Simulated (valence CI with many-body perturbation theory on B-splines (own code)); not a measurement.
**E1 line list for Th IX**

Calculated by valence CI with perturbative core correlation (CI+MBPT): four valence electrons over a frozen Dirac-Fock core [Xe] 4f14 5d10, radial functions for each j: 7 s, 7 p, 7 d, 7 f, 4 g, 2 h, with the one-electron correlation potential Σ1, the two-electron term Σ2, the three-electron term Σ3, Breit, model QED; selected CI, second order for the rest, scaled by the run's own slope (own B-spline code, finite nucleus).

No measured spectrum was set against this ion. As an estimate, levels hold to about 250 cm⁻¹ or 0.2 % of their energy and the worst to 1 %, as in measured heavy ions of charge 2 to 7; those with d or f electrons hold less well. The list stops below the first excitations out of the core.

Lines 101 to 150 of 532 in falling wavelength, among levels below 57.841 eV, chosen from the strongest by gf and those to the six lowest levels. Wavelengths and rates use the calculated energies, so an error of 500 cm⁻¹ moves a line at 869.5 Å by 0.43 % and its rate by three times that or more. Electric multipoles are in the length gauge, E1 and E2 with the static RPA response of the core. Weak lines are less certain than strong ones. Lines between different terms over intervals too small for the method are left out, as are lines whose strength nearly cancels. Where a level lies close to another of its J and parity, the split of strength between their lines is uncertain. The highest levels of a list are the least certain.

Levels are named by their leading jj configuration (3d3/2^4 stands for four electrons in 3d with j = 3/2), which in mixed levels can hold well under half, so a name can repeat and another be missing. Letters in brackets count levels of one name in rising energy.

| λ vac (Å) | Upper | Lower | A (s⁻¹) | S (a.u.) with core polarisation | S without |
| --- | --- | --- | --- | --- | --- |
| 869.5 | (5f5/2 6s 6p1/2 6p3/2) J=3 [a] | (5f5/2 6s^2 6p3/2) J=2 | 5.16e+07 | 1.17e-01 | 1.63e-01 |
| 867.9 | (6s^2 6p3/2 6d5/2) J=4 | (5f7/2 6s^2 6p3/2) J=5 | 5.90e+08 | 1.71e+00 | 1.93e+00 |
| 867.6 | (6s^2 6p3/2 6d5/2) J=2 | (5f5/2 6s^2 6p3/2) J=2 | 1.43e+08 | 2.31e-01 | 2.69e-01 |
| 864.7 | (6s^2 6p1/2 7s) J=1 | (5f5/2 6s^2 6p3/2) J=2 | 1.67e+08 | 1.60e-01 | 1.80e-01 |
| 860.7 | (6s^2 6p3/2 6d3/2) J=0 | (5f5/2 6s^2 6p3/2) J=1 | 5.07e+08 | 1.59e-01 | 1.73e-01 |
| 858.5 | (6s 6p1/2^2 6d5/2) J=2 | (5f7/2 6s 6p1/2^2) J=3 | 8.27e+08 | 1.29e+00 | 1.53e+00 |
| 855.7 | (5f5/2 6s 6p1/2 6p3/2) J=2 [a] | (5f5/2 6s^2 6p3/2) J=1 | 2.62e+07 | 4.06e-02 | 6.53e-02 |
| 851.6 | (6s 6p1/2^2 6d3/2) J=2 | (5f5/2 6s 6p1/2^2) J=2 | 1.35e+08 | 2.05e-01 | 2.68e-01 |
| 848.8 | (5f5/2 6s 6p1/2 6p3/2) J=3 [a] | (5f5/2 6s^2 6p3/2) J=4 | 1.53e+08 | 3.24e-01 | 3.37e-01 |
| 847.6 | (5f5/2 6s 6p1/2 6p3/2) J=3 [b] | (5f7/2 6s^2 6p3/2) J=3 | 1.34e+07 | 2.82e-02 | 3.05e-02 |
| 841.1 | (6s^2 6p3/2 6d3/2) J=1 | (5f5/2 6s^2 6p3/2) J=2 | 1.48e+08 | 1.30e-01 | 1.34e-01 |
| 839.8 | (6s^2 6p1/2 7p1/2) J=1 | (5f5/2 6s 6p1/2^2) J=2 | 4.75e+08 | 4.16e-01 | 4.86e-01 |
| 839.3 | (5f5/2 6s 6p1/2 6p3/2) J=4 [a] | (5f7/2 6s^2 6p3/2) J=5 | 3.78e+08 | 9.93e-01 | 1.18e+00 |
| 837.0 | (6s^2 6p3/2 6d5/2) J=4 | (5f5/2 6s^2 6p3/2) J=4 | 4.27e+07 | 1.11e-01 | 1.08e-01 |
| 836.0 | (6s^2 6p1/2 6d3/2) J=1 | (5f5/2 6s^2 6p1/2) J=2 | 9.60e+08 | 8.30e-01 | 9.73e-01 |
| 834.1 | (5f7/2 6s 6p1/2 6p3/2) J=3 [a] | (5f7/2 6s^2 6p3/2) J=4 | 6.93e+06 | 1.39e-02 | 2.32e-02 |
| 832.9 | (5f5/2 6s 6p1/2 6p3/2) J=3 [c] | (5f7/2 6s^2 6p3/2) J=2 | 7.62e+06 | 1.52e-02 | 1.88e-02 |
| 830.4 | (5f5/2 6s 6p1/2 6p3/2) J=3 [b] | (5f5/2 6s^2 6p3/2) J=2 | 9.92e+06 | 1.96e-02 | 3.83e-02 |
| 829.1 | (5f7/2 6s 6p1/2 6p3/2) J=4 [a] | (5f7/2 6s^2 6p3/2) J=4 | 6.19e+06 | 1.57e-02 | 2.15e-02 |
| 828.3 | (6s^2 6p3/2 6d3/2) J=2 | (5f5/2 6s^2 6p3/2) J=3 | 2.92e+08 | 4.10e-01 | 4.29e-01 |
| 823.5 | (5f5/2 6s 6p1/2 6p3/2) J=1 [b] | (5f7/2 6s^2 6p3/2) J=2 | 2.10e+08 | 1.73e-01 | 1.93e-01 |
| 822.9 | (6s 6p1/2 6p3/2^2) J=3 | (5f5/2 6s^2 6p1/2) J=3 | 3.32e+07 | 6.39e-02 | 7.94e-02 |
| 820.5 | (6s 6p1/2^2 6d3/2) J=1 | (6s^2 6p1/2 6d5/2) J=2 | 2.12e+08 | 1.73e-01 | 2.03e-01 |
| 816.8 | (5f5/2 6s 6p1/2 6p3/2) J=3 [a] | (5f5/2 6s^2 6p3/2) J=3 | 2.31e+07 | 4.35e-02 | 4.30e-02 |
| 815.0 | (6s^2 6p3/2 6d5/2) J=2 | (5f5/2 6s^2 6p3/2) J=3 | 2.49e+07 | 3.33e-02 | 3.14e-02 |
| 813.5 | (5f7/2 6s 6p1/2 6p3/2) J=5 [a] | (5f7/2 6s^2 6p3/2) J=5 | 5.46e+07 | 1.60e-01 | 2.43e-01 |
| 812.9 | (5f5/2 6s 6p1/2 6p3/2) J=1 [a] | (5f5/2 6s^2 6p3/2) J=2 | 2.38e+08 | 1.89e-01 | 2.48e-01 |
| 812.3 | (5f5/2 6s 6p1/2 6p3/2) J=5 | (5f7/2 6s^2 6p3/2) J=4 | 8.19e+06 | 2.38e-02 | 3.72e-02 |
| 811.4 | (5f5/2 6s 6p1/2 6p3/2) J=3 [b] | (5f5/2 6s^2 6p3/2) J=4 | 3.95e+08 | 7.29e-01 | 8.54e-01 |
| 810.3 | (5f5/2 6s 6p1/2 6p3/2) J=4 [a] | (5f5/2 6s^2 6p3/2) J=4 | 4.46e+07 | 1.06e-01 | 1.22e-01 |
| 806.8 | (6s^2 6p1/2 7p1/2) J=0 | (6s 6p1/2 6p3/2^2) J=1 [a] | 5.30e+08 | 1.37e-01 | 1.43e-01 |
| 805.8 | (6s^2 6p3/2 6d5/2) J=4 | (5f5/2 6s^2 6p3/2) J=3 | 1.64e+07 | 3.82e-02 | 5.23e-02 |
| 805.6 | (6s^2 6p1/2 6d5/2) J=3 | (5f7/2 6s^2 6p1/2) J=4 | 4.10e+08 | 7.40e-01 | 7.95e-01 |
| 804.2 | (5f7/2 6s 6p1/2 6p3/2) J=2 [a] | (5f7/2 6s^2 6p3/2) J=2 | 1.05e+07 | 1.35e-02 | 1.72e-02 |
| 804.0 | (6s 6p1/2^2 6d5/2) J=3 | (6s 6p1/2 6p3/2^2) J=2 | 1.86e+07 | 3.33e-02 | 5.28e-02 |
| 802.2 | (6s 6p1/2^2 6d5/2) J=2 | (6s 6p1/2 6p3/2^2) J=1 [b] | 1.55e+07 | 1.98e-02 | 3.77e-02 |
| 801.6 | (6s^2 6p1/2 6d3/2) J=2 [a] | (6s^2 6p3/2^2) J=2 | 2.21e+07 | 2.81e-02 | 4.17e-02 |
| 798.0 | (6s^2 6p1/2 6d3/2) J=2 [b] | (6s^2 6p3/2^2) J=2 | 2.15e+07 | 2.69e-02 | 5.03e-02 |
| 796.8 | (6s 6p1/2^2 6d3/2) J=2 | (6s^2 6p1/2 6d5/2) J=2 | 3.06e+07 | 3.82e-02 | 4.24e-02 |
| 794.6 | (6s 6p1/2^2 6d5/2) J=3 | (5f7/2 6s 6p1/2^2) J=4 | 1.59e+09 | 2.76e+00 | 3.26e+00 |
| 794.2 | (6s^2 6p1/2 6d5/2) J=3 | (5f5/2 6s^2 6p1/2) J=2 | 1.21e+08 | 2.09e-01 | 2.90e-01 |
| 790.6 | (6s 6p1/2^2 6d3/2) J=2 | (6s^2 6p1/2 6d5/2) J=3 | 1.66e+08 | 2.03e-01 | 2.11e-01 |
| 789.6 | (6s^2 6p1/2 6d5/2) J=3 | (5f7/2 6s^2 6p1/2) J=3 | 8.09e+07 | 1.38e-01 | 1.77e-01 |
| 788.2 | (5f7/2 6s 6p1/2 6p3/2) J=3 [a] | (5f7/2 6s^2 6p3/2) J=3 | 3.59e+07 | 6.08e-02 | 9.07e-02 |
| 787.7 | (6s^2 6p3/2 6d5/2) J=3 | (5f7/2 6s^2 6p3/2) J=2 | 3.30e+07 | 5.58e-02 | 7.33e-02 |
| 787.6 | (6s 6p1/2^2 6d5/2) J=2 | (6s 6p1/2 6p3/2^2) J=2 | 5.06e+07 | 6.10e-02 | 9.97e-02 |
| 787.0 | (5f5/2 6s 6p1/2 6p3/2) J=3 [c] | (5f7/2 6s^2 6p3/2) J=4 | 2.55e+08 | 4.29e-01 | 4.87e-01 |
| 786.4 | (6s^2 6p1/2 7p1/2) J=1 | (6s^2 6p1/2 6d5/2) J=2 | 5.62e+07 | 4.05e-02 | 4.81e-02 |
| 786.4 | (6s^2 6p1/2 6d3/2) J=1 | (6s^2 6p3/2^2) J=0 | 1.85e+07 | 1.33e-02 | 1.77e-02 |
| 786.3 | (5f7/2 6s 6p1/2 6p3/2) J=5 [a] | (5f5/2 6s^2 6p3/2) J=4 | 4.41e+07 | 1.16e-01 | 1.82e-01 |

The run behind this took 4.1 min of wall time on one thread of Intel Xeon at 2.3 GHz. The host was shared with other jobs.
